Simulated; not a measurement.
Neutral tin, configuration [Kr] 4d9 5s2 5p2 4f1 (not the ground configuration). Method: scalar-relativistic Kohn-Sham, LDA (Slater exchange, VWN5 correlation), spin-polarised, spherical densities, finite nucleus; open shells are filled with parallel spins first (spin-orbit coupling, left out, can overturn this in heavy ions); Fermi nuclear charge, rms radius 4.6519 fm; computed with a radial shooting solver on a logarithmic mesh with Libxc functionals.

Unscreened Slater integrals over Kohn-Sham orbitals (hartree). They are taken over the spin-up orbitals.

F0(4f,4f): 0.053961
F2(4f,4f): 0.031261
F4(4f,4f): 0.021276
F6(4f,4f): 0.015899
F0(4f,5p): 0.066243
F2(4f,5p): 0.0036353
G2(4f,5p): 0.00035223
G4(4f,5p): 0.00022530
F0(4f,5s): 0.066262
G3(4f,5s): 0.00012995
F0(4f,4d): 0.066280
F2(4f,4d): 0.00063508
F4(4f,4d): 4.0519e-05
G1(4f,4d): 2.9850e-05
G3(4f,4d): 1.6537e-05
G5(4f,4d): 1.1161e-05
F0(5p,5p): 0.33593
F2(5p,5p): 0.18023
F0(5p,5s): 0.36657
G1(5p,5s): 0.23875
F0(5p,4d): 0.42247
F2(5p,4d): 0.11371
G1(5p,4d): 0.038879
G3(5p,4d): 0.034456
F0(5s,5s): 0.41028
F0(5s,4d): 0.50201
G2(5s,4d): 0.068381
F0(4d,4d): 0.84696
F2(4d,4d): 0.42509
F4(4d,4d): 0.28012

Derived for the open shells (J is the average intra-shell exchange parameter used in DFT+U). 4d: Racah B = F2/49 - 5 F4/441 = 0.005499 hartree, C = 35 F4/441 = 0.02223 hartree, C/B = 4.04, F4/F2 = 0.659, J = (F2 + F4)/14 = 0.05037 hartree. 5p: J = F2/5 = 0.03605 hartree. 4f: F4/F2 = 0.681, F6/F2 = 0.509, J = (286 F2 + 195 F4 + 250 F6)/6435 = 0.002652 hartree.

The calculation behind this took 0.21 s on one thread of Arm Neoverse V2. The host was shared, so the time is rough.
